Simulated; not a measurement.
Consider the ligand exchange at a B–C bond: `BCCO` + `CBNC` → `BN(C)BC` + `CCO`.

Isolated molecules relaxed with PBE0-D4/def2-TZVP; ΔE leaves out vibrations. CBS: MP2 limit from def2 TZ/QZ plus the TZ coupled-cluster correction, frozen cores. Functionals use def2-TZVPP. Each species was taken in one conformer, which may not be the lowest.

CCSD(T)/CBS gives -24.7 kcal/mol.

(1) Another level gave -25.6 kcal/mol. Which?
A. CCSD/def2-TZVPP
B. r2SCAN/def2-TZVPP
C. MP2/def2-TZVPP
D. PBE/def2-TZVPP

Largest T1 diagnostic among the species: 0.011.

## Answers

(1) C. MP2/def2-TZVPP -25.6, r2SCAN -23.5, PBE -22.4, CCSD/def2-TZVPP -24.5 kcal/mol.

The D4 term adds −1.0 kcal/mol with B3LYP and −0.6 kcal/mol with PBE0; it sums over pairs of atoms, weighted by their polarisabilities, and B3LYP, whose exchange is more repulsive, gets the larger term. In def2-TZVPP, CCSD(T) changes the Hartree–Fock value by −0.9 kcal/mol (the triples alone add −0.4 kcal/mol) and MP2 changes it by −1.6 kcal/mol.

B3LYP here is the variant with VWN-RPA as its local correlation; programs differ in this.

CCSD(T)/CBS has its own doubt, a few kJ/mol and more with outer-core shells, so smaller differences from it don't rank the levels.

Wall-clock times of runs on species here (9 to 14 atoms): PBE0-D4/def2-TZVPP single point (4 runs), 1.6 to 3.4 s each; CCSD(T)/def2-TZVPP single point (4 runs), 30 s to 3.3 min each. They ran on 2 to 4 threads of Arm Neoverse V1 or Intel Xeon 6975P-C (where recorded). Some hosts were shared, so the times are rough. The program was a development build.
